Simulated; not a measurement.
Results of a calculation; reference values are marked as such.
Neutral barium, 56 electrons, occupied as [Xe] 6s2.

Code: a radial shooting solver on a logarithmic mesh with Libxc functionals. Model: scalar-relativistic Kohn-Sham, HCTH/407, spin-unpolarised, spherical densities, point nucleus.

Energy parts (hartree):
total: -8140.5220
kinetic: 8592.9012
electron-nucleus: -19695.0730
Hartree: 3164.2922
exchange-correlation: -202.6424

Orbitals (lengths in bohr, moments of r in powers of bohr):
orbital  occ.  eigenvalue (hartree)      <r^4>      <r>      <r^2>
1s          2             -1368.932  2.077e-06  0.02559  0.0008891
2s          2             -216.6713  0.0003467   0.1098    0.01421
2p          6             -194.4014  0.0002521  0.09617    0.01129
3s          2             -45.81126    0.01435   0.2918    0.09730
3p          6             -38.66478    0.01499   0.2897    0.09728
3d         10             -28.28345    0.01263   0.2661    0.08360
4s          2              -9.02083     0.3807   0.6731     0.5111
4p          6              -6.71086     0.5047   0.7142     0.5799
4d         10              -3.35170     0.8964   0.7972     0.7382
5s          2              -1.25542      13.26    1.632      2.995
5p          6              -0.70315      26.46    1.907      4.125
6s          2              -0.11844       1160    4.875      27.06

The highest occupied level is 6s at -3.223 eV. Summed over all electrons, <r^2> = 98.45 bohr^2, which gives a Langevin (diamagnetic) susceptibility term of -78 x 10^-6 cm^3/mol. The density falls to 0.001 e/bohr^3 at r = 5.47 bohr. For comparison, the ionisation energy in NIST's Atomic Spectra Database is 5.212 eV (measured). In exact Kohn-Sham theory the highest level is minus the ionisation energy, but local and semilocal functionals leave it too shallow, through self-interaction and a potential that decays too fast; potentials with the right tail come closer.

The calculation behind this took 0.1 s (wall time) on one thread (processor not recorded).
